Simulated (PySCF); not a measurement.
Isomers of C5H7NSSi, one GFN2-xTB conformer each. Single-point energies are computed at PBE0/pcSseg-1 (PySCF, gas phase, no added dispersion term), electronic only.

| SMILES | GFN2-xTB relative energy (kJ/mol) |
| --- | --- |
| C=CC(=S)C[SiH2]C#N | 346.0 |
| [SiH3]Sc1ccccn1 | 0.0 |
| [SiH3]Sc1ccncc1 | 37.0 |
| CSC1=CC[Si@H]1C#N | 393.6 |

Conformers: `[CH2:1]=[CH:2][C:3](=[S:4])[CH2:5][SiH2:6][C:7]#[N:8]` with C1–C2–C3–S4 -177°, C2–C3–C5–Si6 -89°, C3–C5–Si6–C7 63°; `[SiH3:1][S:2][c:3]1[cH:4][cH:5][cH:6][cH:7][n:8]1` with Si1–S2–C3–C4 180°; `[SiH3:1][S:2][c:3]1[cH:4][cH:5][n:6][cH:7][cH:8]1` with Si1–S2–C3–C4 -179°; `[CH3:1][S:2][C:3]1=[CH:4][CH2:5][Si@H:6]1[C:7]#[N:8]` with C1–S2–C3–C4 -175°.

Problem. What does PBE0/pcSseg-1 give for the same structures?

Solution. 
```json
{"SMILES": "[SiH3]Sc1ccccn1", "PBE0/pcSseg-1 E (Eh)": "-936.57279", "PBE0/pcSseg-1 (kJ/mol)": "0.0", "GFN2-xTB (kJ/mol)": "0.0", "point group": "Cs"}
{"SMILES": "[SiH3]Sc1ccncc1", "PBE0/pcSseg-1 E (Eh)": "-936.56962", "PBE0/pcSseg-1 (kJ/mol)": "8.3", "GFN2-xTB (kJ/mol)": "37.0", "point group": "Cs"}
{"SMILES": "CSC1=CC[Si@H]1C#N", "PBE0/pcSseg-1 E (Eh)": "-936.51576", "PBE0/pcSseg-1 (kJ/mol)": "149.7", "GFN2-xTB (kJ/mol)": "393.6", "point group": "C1"}
{"SMILES": "C=CC(=S)C[SiH2]C#N", "PBE0/pcSseg-1 E (Eh)": "-936.51481", "PBE0/pcSseg-1 (kJ/mol)": "152.2", "GFN2-xTB (kJ/mol)": "346.0", "point group": "C1"}
```

Both levels put the same isomer lowest; measured from each level's own lowest isomer, the values differ by up to 243.9 kJ/mol (CSC1=CC[Si@H]1C#N: 393.6 against 149.7). As drawn, the lowest has an aromatic ring, which the highest lacks; the highest has a C≡N group, an Si–C bond and a C=S bond, which the lowest lacks. Neighbours about 10 kJ/mol apart or less ([SiH3]Sc1ccccn1 and [SiH3]Sc1ccncc1; CSC1=CC[Si@H]1C#N and C=CC(=S)C[SiH2]C#N) can change places with a better method, another conformer or zero-point energy.

Problem. Which frontier levels, dipoles and rotational constants go with these structures?

Solution. 
```json
{"SMILES": "[SiH3]Sc1ccccn1", "HOMO (eV, PBE0/pcSseg-1)": "-6.69", "LUMO (eV)": "-1.33", "dipole (D)": "3.94", "A, B, C (MHz)": "3128, 1165, 858.5"}
{"SMILES": "[SiH3]Sc1ccncc1", "HOMO (eV, PBE0/pcSseg-1)": "-6.98", "LUMO (eV)": "-0.88", "dipole (D)": "2.57", "A, B, C (MHz)": "3731, 863.4, 706.9"}
{"SMILES": "CSC1=CC[Si@H]1C#N", "HOMO (eV, PBE0/pcSseg-1)": "-6.36", "LUMO (eV)": "-1.18", "dipole (D)": "2.93", "A, B, C (MHz)": "1844, 1164, 800.9"}
{"SMILES": "C=CC(=S)C[SiH2]C#N", "HOMO (eV, PBE0/pcSseg-1)": "-6.61", "LUMO (eV)": "-2.85", "dipole (D)": "2.86", "A, B, C (MHz)": "1957, 1044, 798.4"}
```

Timing: 4 timed runs behind this (PBE0/pcSseg-1 NMR shielding; inputs of 15 atoms) needed 22 to 44 s of wall time each, on one thread of Arm Neoverse N1 or Intel Xeon 6975P-C (where recorded). Some hosts were shared with other jobs.
